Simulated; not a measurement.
Reaction (ligand exchange at the Sb–O bond): `[OH][SbH2]` + `CCN` → `CC[NH][SbH2]` + H₂O

Program: an electronic-structure code. Geometries: PBE0-D4/def2-TZVP. ΔE: electronic, gas phase. CBS: MP2 limit from def2 TZ/QZ plus the TZ coupled-cluster correction, frozen cores. This one scheme is used for every species. Functionals use def2-TZVPP. def2 core potentials past Kr. For Sb outer-core shells are correlated without core-valence functions, which leaves a few kJ/mol of doubt a bond. One conformer a species, not always the lowest.

`[OH][SbH2]`:

```xyz
5

O     0.385   -1.055    0.448
Sb    0.050    0.546   -0.658
H     1.002   -1.635   -0.004
H    -1.648    0.503   -0.435
H     0.211    1.641    0.650
```

`CCN`:

Z-matrix (Å, degrees):
```
C
C 1 1.521
H 1 1.094 2 110.9
H 1 1.094 2 111.5 3 120.1
H 1 1.094 2 110.9 3 -119.7
N 2 1.454 1 115.8 3 59.8
H 2 1.095 1 109.6 3 -178.0
H 2 1.095 1 109.6 3 -62.3
H 6 1.013 2 110.3 1 -58.7
H 6 1.013 2 110.3 1 58.7
```

`CC[NH][SbH2]`:

```xyz
12

C     1.611    0.703   -0.078
C     0.327   -0.005    0.307
N    -0.639    0.039   -0.778
Sb   -2.485   -0.750   -0.496
H     1.410    1.740   -0.356
H     2.088    0.210   -0.930
H     2.323    0.695    0.750
H    -0.123    0.495    1.171
H     0.555   -1.032    0.632
H    -0.234   -0.300   -1.642
H    -2.032   -2.041    0.558
H    -2.800    0.245    0.861
```

H₂O:

Z-matrix (Å, degrees):
```
O
H 1 0.960
H 1 0.960 2 105.1
```

| level | ΔE (kJ/mol) |
| --- | --- |
| ωB97M-V | 11.4 |
| B2PLYP | 14.2 |
| PBE | 17.1 |
| PBE0 | 13.8 |

Q: What does CCSD(T)/CBS give? (Best estimate.)

A: the program gave: +4.6 kJ/mol. The listed levels differ from it by 6.8, 9.6, 12.5, 9.2 kJ/mol.

Largest T1 diagnostic among the species: 0.014.

The D4 term adds −9.6 kJ/mol with B3LYP and −5.4 kJ/mol with PBE0; it sums over pairs of atoms, weighted by their polarisabilities, and B3LYP, whose exchange is more repulsive, gets the larger term. From PBE to PBE0 (25 % exact exchange), in def2-TZVPP and without D4, ΔE moves by −3.3 kJ/mol.

B3LYP here is the variant with VWN-RPA as its local correlation; programs differ in this.

CCSD(T)/CBS has its own doubt, a few kJ/mol and more with outer-core shells, so smaller differences from it don't rank the levels.

Wall times of runs on species here (3 to 12 atoms): PBE0-D4/def2-TZVPP single point (4 runs), 0.2 to 3.4 s each on 2 to 4 threads; B97M-V/def2-TZVPP single point (3 runs), 0.55 to 4.3 s each on 2 threads; wB97M-V/def2-TZVPP single point (4 runs), 0.55 to 13 s each on 2 to 4 threads; PBE0-D4/def2-TZVP relaxation (4 runs), 0.8 to 34 s each on 2 to 4 threads; CCSD(T)/def2-TZVPP single point (4 runs), 0.3 s to 4.7 min each on 2 to 4 threads; PBE0-D4/def2-TZVP vibrational analysis (3 runs), 0.8 to 47 s each on 2 threads. The processor was Arm Neoverse V1 (where recorded). Some hosts were shared with other jobs. The program was a development build.
